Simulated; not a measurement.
Two members of one family (Series TiX4), computed with an electronic-structure code in the gas phase. The two geometries come from different levels. Binding counts from free atoms in the multiplicity of their measured ground term, without zero-point energy. A dash marks a value that wasn't run or was left out as unsound. The structures are stationary points that may keep the symmetry of their start.

First: TiH4 (singlet, charge 0, B3LYP-D4/def2-TZVP geometry).

Cartesian coordinates in Å:
```
Ti 0.000 0.000 0.000
H 0.689 0.532 1.453
H -1.630 -0.386 0.256
H 0.827 -1.374 -0.547
H 0.114 1.228 -1.162
```

```json
{"level": "LDA (SPW92)/def2-TZVP", "HOMO (eV)": "-7.41", "LUMO (eV)": "-4.58", "gap (eV)": "2.83", "binding per atom (eV)": "–"}
{"level": "revPBE-D4/def2-TZVP", "HOMO (eV)": "-7.43", "LUMO (eV)": "-4.20", "gap (eV)": "3.23", "binding per atom (eV)": "–"}
{"level": "PBE0-D4/def2-TZVP", "HOMO (eV)": "-8.82", "LUMO (eV)": "-2.86", "gap (eV)": "5.96", "binding per atom (eV)": "2.05"}
{"level": "HSE06-D4/def2-TZVP", "HOMO (eV)": "-8.41", "LUMO (eV)": "-3.25", "gap (eV)": "5.16", "binding per atom (eV)": "2.05"}
{"level": "BHLYP-D4/def2-TZVP", "HOMO (eV)": "-10.18", "LUMO (eV)": "-1.44", "gap (eV)": "8.74", "binding per atom (eV)": "1.94"}
```

Metal–donor distances: 4 × H 1.69 Å.

Second: TiCl4 (singlet, charge 0, PBE-D4/def2-SVP geometry).

```xyz
5

Ti    0.000    0.000    0.000
Cl   -1.699    1.280   -0.443
Cl   -0.283   -1.933   -0.950
Cl    0.165   -0.267    2.150
Cl    1.817    0.919   -0.757
```

Task: Estimate how these quantities change from the first to the second (second minus first).

Result: 
```tsv
level	Δ HOMO (eV)	Δ LUMO (eV)	Δ gap (eV)	Δ binding per atom (eV)
LDA (SPW92)/def2-TZVP	-0.99	-0.24	0.75	–
revPBE-D4/def2-TZVP	-0.78	-0.34	0.44	–
PBE0-D4/def2-TZVP	-0.82	-0.97	-0.16	1.57
HSE06-D4/def2-TZVP	-0.83	-0.96	-0.13	1.57
BHLYP-D4/def2-TZVP	-0.68	-1.36	-0.68	1.28
```

Metal–donor distances: 4 × Cl 2.17 Å.

Timing: 17 timed runs behind this (inputs of 5 atoms) needed 0.3 to 46 s of wall time each (median 3 s), on 2 to 4 threads of Arm Neoverse V1 or Intel Xeon 6975P-C. Among them: revPBE-D4/def2-TZVP single point (2 runs), 0.5 to 2.1 s each on 2 to 4 threads; B3LYP-D4/def2-TZVP relaxation, 3.7 s on 4 threads; BHLYP-D4/def2-TZVP single point (3 runs), 0.75 to 38 s each on 2 to 4 threads; PBE0-D4/def2-TZVP single point (6 runs), 1.1 to 46 s each on 2 to 4 threads; PBE-D4/def2-SVP relaxation, 6 s on 2 threads. This isn't a like-for-like benchmark. The hosts were shared, so the times are rough. The program was a development build.
